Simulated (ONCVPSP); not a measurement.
**LDA (Perdew-Zunger) ONCV dataset for At, scalar-relativistic all-electron reference.**

astatine (At), optimised norm-conserving Vanderbilt (ONCV), made with ONCVPSP 4.0.1 (LDA (Perdew-Zunger), scalar-relativistic). Core [Xe] 4f14 5d10, reference 6s2 6p4.75 (charge +0.25). Waves: 6s: rc 1.65 bohr, ncon 4, nbas 8, qcut 4.7 1/bohr, 2 projectors, debl 1.5 Ha; 6p: rc 2.10 bohr, ncon 4, nbas 8, qcut 4 1/bohr, 2 projectors, debl 1.3 Ha. Local part: polynomial inside 1.25 bohr (lpopt 3, dvloc0 0 Ha). Core correction: none.

Q: Is a potential produced?

A: No. ONCVPSP 4.0.1 stopped with "ERROR pspot: first pseudo wave function has node, program will stop": the optimised pseudo-wave of the first projector has a node, so the radial equation cannot be inverted for a potential. It happened in the s channel.

Cost: the ONCVPSP run behind this lasted 0.23 s of wall time on one thread (processor not recorded).
